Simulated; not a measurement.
System: C2H6Zn, net charge 0, singlet state. 
Geometry from a B3LYP-D3(BJ)/def2-TZVP optimisation:
```
Zn
C 1 1.9565
H 2 1.0922 1 110.94
H 2 1.0922 3 107.97 1 121.76
H 2 1.0922 3 107.97 4 116.49
C 1 1.9565 5 156.51 2 180.00
H 6 1.0922 1 110.94 5 -61.22
H 6 1.0922 7 107.97 1 -121.76
H 6 1.0922 7 107.97 8 -116.49
```
Charge 0, spin multiplicity 1.

Computed values are from the program. Correlated levels leave the core frozen unless marked. Open shells are spin-unrestricted. Spin-orbit coupling is left out. The frozen core is the preceding noble-gas configuration, with the filled d and f shells of earlier blocks. No relativistic terms. Basis-set limits of correlation are two-point, X^-3; Hartree-Fock from the larger set. The bracket is a focal-point correction in the basis named.

Task: What is the atomisation energy De at RI-MP2/CBS(def2-TZVPPD,def2-QZVPPD)+[CCSD(T)-MP2]/def2-TZVPPD?

Result: 2960.7 kJ/mol.

Task: What is the T1 diagnostic at CCSD/def2-TZVPPD?

Result: 0.013.

Task: What is the dipole moment at CCSD(T)/def2-SVPD?

Result: 0.00 D.

Task: What is the total energy at RI-MP2/CBS(def2-TZVPPD,def2-QZVPPD)+[CCSD(T)-MP2]/def2-TZVPPD?

Result: -1858.0834 Eh.
